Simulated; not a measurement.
## Molecular dynamics of FHISi, charge +1

Input file:

```yaml
crystal:
  periodic: [false, false, false]
  atoms:
    - { symbol: F, position_ang: [-1.311057, -0.433397, 0.815109] }
    - { symbol: Si, position_ang: [-0.181289, 0.142445, -0.184929] }
    - { symbol: I, position_ang: [2.042958, -0.692013, 0.337364] }
    - { symbol: H, position_ang: [-0.611827, 1.248846, -1.179187] }
total_charge: 1
basis:
  gaussian: { orbitals: def2-SVP }
hamiltonian:
  xc: pbe
  dispersion: d4
md:
  timestep: 1.0
  n_steps: 100
  ensemble: nvt_nose_hoover
  temperature: 500.0
  initial_velocities: maxwell_boltzmann
  seed: 920771
  nose_hoover: { tau: 20.0, chain_length: 1 }
scf:
  lower_state_search: "off"
```

Launched with:

```bash
$ dft run input.yaml --threads 1 --pin off --max-ram 2048MiB --backend cpu --events-out ev --progress --plain --runs-dir out
```

It goes on from the last frame of an earlier run, with new velocities.

Output, in part (step lines, the closing report, with atoms numbered from 0):

```
md step     0: t =     0.00 fs  T =   500.0 K  F+E_penalty+E_count = -18693.20802709 eV  E_kin = 0.129260 eV  conserved = -18693.07876710 eV  (17 SCF iters)
[... lines left out ...]
Total energy: -18693.22891569 eV, -686.9634919259 hartree
Atom 0 at    -1.449438    -0.364842     0.741076 Å, force     1.434619     0.283671    -0.325950 eV/Å
Atom 1 at    -0.086344     0.064681    -0.060376 Å, force    -2.352914     0.106630    -0.708481 eV/Å
Atom 2 at     2.042244    -0.681585     0.322033 Å, force     0.472268    -0.166774     0.311962 eV/Å
Atom 3 at    -0.559173     0.810522    -1.324075 Å, force     0.446026    -0.223527     0.722469 eV/Å
Dipole moment:    -0.297400     0.366971    -0.337413 e Å
```

The steps, from the saved trajectory:

```tsv
time (fs)	T (K)	potential energy less start (eV)	conserved less start (meV/atom)
0.0	500	0.000	0.00
3.0	662	-0.043	-0.23
6.0	560	-0.018	0.21
9.0	669	-0.051	-0.22
12.0	541	-0.022	0.18
15.0	687	-0.068	-0.05
18.0	723	-0.089	-0.25
21.0	521	-0.047	0.11
24.0	490	-0.051	-0.28
27.0	230	0.010	0.11
30.0	274	-0.005	-0.09
33.0	317	-0.020	-0.18
36.0	293	-0.014	0.01
39.0	389	-0.040	-0.26
42.0	279	-0.009	0.11
45.0	479	-0.059	-0.14
48.0	623	-0.092	-0.13
51.0	693	-0.106	-0.10
54.0	681	-0.103	-0.23
57.0	418	-0.035	0.11
60.0	418	-0.036	-0.15
63.0	343	-0.016	0.00
66.0	428	-0.037	-0.06
69.0	565	-0.070	-0.24
72.0	432	-0.032	0.08
75.0	498	-0.048	-0.18
78.0	407	-0.020	-0.03
81.0	421	-0.021	0.02
84.0	588	-0.060	-0.20
87.0	537	-0.041	0.10
90.0	669	-0.072	-0.20
93.0	544	-0.037	-0.02
96.0	482	-0.020	0.01
99.0	539	-0.034	-0.14
```

All steps were run. The conserved energy stayed within 0.33 meV per atom of its start (net change 0.011 meV per atom), so the integration is sound. A run of 0.1 ps of so small a system gives no equilibrium averages. Limits of this set-up: the dipole of an ion depends on the origin.

The same pairs are bonded in the first frame and the last. Pairs count as bonded within 1.25 times the sum of covalent radii (0.12 Å more for H–H).

Last frame:

```xyz
4
Properties=species:S:1:pos:R:3
F -1.449 -0.365 0.741
Si -0.086 0.065 -0.060
I 2.042 -0.682 0.322
H -0.559 0.810 -1.324
```

Time of the run: 92 s on 1 CPU thread of a shared host.
